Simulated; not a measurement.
Relaxation of BClFH3O (7 atoms, charge 0, multiplicity 1), to a largest force component of 0.03 eV/Å in at most 50 steps.

Theory: RKS PBE0-D4/def2-SVP.

```xyz
7
Properties=species:S:1:pos:R:3
B 0.102 0.292 -0.076
H 0.068 0.375 1.117
Cl 1.552 0.720 -0.953
F -1.002 0.019 -0.741
O 0.348 -2.160 0.758
H -0.557 -2.448 0.587
H 0.234 -1.460 1.439
```

Q: Where does it end, and by what steps?

A: The forces met the threshold. After 27 steps the energy has fallen by 0.502 eV; H6 moved furthest, 1.44 Å. Joined: B1–O5 (2.60 → 1.69 Å).

```csv
step,energy less start (eV),largest force component (eV/Å),accepted
0,0.0000,0.849,yes
1,-0.0160,2.031,yes
2,0.0420,3.444,no
3,-0.0950,1.731,yes
4,-0.1771,0.920,yes
5,-0.2820,0.694,yes
6,-0.3136,1.342,yes
7,-0.3670,0.556,yes
8,-0.3739,0.318,yes
9,-0.3887,0.088,yes
10,-0.3903,0.131,yes
11,-0.3925,0.035,yes
12,-0.3545,1.329,no
13,-0.3975,0.098,yes
14,-0.3987,0.432,yes
15,-0.4058,0.209,yes
16,-0.3377,0.727,no
17,-0.4194,0.136,yes
18,-0.4255,0.311,yes
19,-0.4319,0.468,yes
20,-0.4503,0.462,yes
21,-0.4818,0.165,yes
22,-0.4222,1.805,no
23,-0.4850,0.417,yes
24,-0.4939,0.218,yes
25,-0.4998,0.183,yes
26,-0.5020,0.041,yes
27,-0.5021,0.016,yes
```

```xyz
7
Properties=species:S:1:pos:R:3
B 0.055 0.029 0.234
H 0.401 0.807 1.087
Cl 1.197 -0.119 -1.200
F -1.262 0.013 -0.103
O 0.230 -1.503 0.929
H 0.778 -1.987 0.286
H -0.655 -1.900 0.898
```

Whether the end is a true minimum wasn't checked by a vibrational analysis.

Run time: 86 s on 1 thread of Arm Neoverse V1 (shared host), peak memory 0.16 GiB.
